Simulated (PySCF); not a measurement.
Electron correlation in Pu⁶⁷⁺ (plutonium, charge +67)

Starting occupation: [Ar] 3d9, 3d3/2 with m_j = -1/2, +1/2, +3/2, 3d5/2 with m_j = -5/2, -3/2, -1/2, +1/2, +3/2, +5/2. Computed with PySCF 2.14 in an even-tempered Gaussian basis (15 s from 23 bohr⁻², ratio 2.8; 13 p from 30 bohr⁻², ratio 2.8; 8 d from 30 bohr⁻², ratio 2.8; 3 f from 110 bohr⁻², ratio 3), with X2C-1e with screened-nucleus spin-orbit coupling, Gaussian nucleus. Frozen: [Ne]; 17 electrons correlated; the 72 highest virtual spinors left out.

MP2 pair energies summed by pair of shells (mhartree):

```
       pair   energy  share (%)
3d3/2-3d5/2  -138.01       21.9
3d5/2-3d5/2  -129.71       20.6
3d5/2-3p3/2   -71.00       11.3
3d5/2-3p1/2   -52.62        8.3
3d3/2-3p3/2   -39.22        6.2
3d5/2-3s1/2   -30.24        4.8
3p1/2-3p3/2   -29.42        4.7
3d3/2-3p1/2   -28.84        4.6
3d3/2-3d3/2   -28.30        4.5
3p3/2-3p3/2   -26.42        4.2
3p3/2-3s1/2   -18.16        2.9
3d3/2-3s1/2   -15.58        2.5
3p1/2-3s1/2   -11.04        1.8
3p1/2-3p1/2    -7.28        1.2
3s1/2-3s1/2    -4.92        0.8
```

Total MP2 correlation energy: -630.75 mhartree.

At this charge the one-electron X2C treatment keeps the bare 1/r₁₂, with no two-electron picture change or Breit term. The effect here is smaller than on the frozen 1s shell.
